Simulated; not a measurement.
The gradient vanishes at this geometry of AlBH2.

```xyz
4

Al    -0.2964    -0.3027    -0.9165
B      0.1291     0.1658     1.0274
H      0.3908     0.2117    -2.2504
H     -0.2234    -0.0748     2.1394
```
Charge 0, spin multiplicity 1.

Is this stationary point a minimum or a saddle point for r2SCAN0/def2-TZVP, restricted as run? Give the evidence from the Hessian.

Minimum. Vibrational wavenumbers (cm⁻¹): 368, 403, 539, 684, 1920, 2688. Another start of this set ends 33.3 kcal/mol lower at this level ([BH2][Al]; C2v). The multiplicity was held at 1; other spin states were not compared, and one may lie lower.
